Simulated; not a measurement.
The numbers below are computed, except where a source is named.
Species: Cl II. Configuration: [Ne] 3s2 3p4 (the NIST ground configuration). Level of theory: Dirac Kohn-Sham, PBE, spin-unpolarised, spherical densities, finite nucleus; open shells are shared between the two j in proportion to 2j + 1; Fermi nuclear charge, rms radius 3.3654 fm (a radial shooting solver on a logarithmic mesh with Libxc functionals).

Unscreened Slater integrals over Kohn-Sham orbitals (hartree). Large and small components are both included.

integral,value
"F0(3p3/2,3p3/2)",0.52995
"F2(3p3/2,3p3/2)",0.26596
"F0(3p3/2,3p1/2)",0.53112
"G2(3p3/2,3p1/2)",0.26649
"F0(3p3/2,3s1/2)",0.56413
"G1(3p3/2,3s1/2)",0.37220
"F0(3p3/2,2p3/2)",0.72527
"F2(3p3/2,2p3/2)",0.12165
"G0(3p3/2,2p3/2)",0.048099
"G2(3p3/2,2p3/2)",0.048144
"F0(3p1/2,3p1/2)",0.53230
"F0(3p1/2,3s1/2)",0.56554
"G1(3p1/2,3s1/2)",0.37354
"F0(3p1/2,2p3/2)",0.72824
"G2(3p1/2,2p3/2)",0.048232
"F0(3s1/2,3s1/2)",0.60555
"F0(3s1/2,2p3/2)",0.80663
"G1(3s1/2,2p3/2)",0.059676
"F0(2p3/2,2p3/2)",2.2510
"F2(2p3/2,2p3/2)",1.0447

Cost: the run behind this took 0.08 s on one thread (processor not recorded).
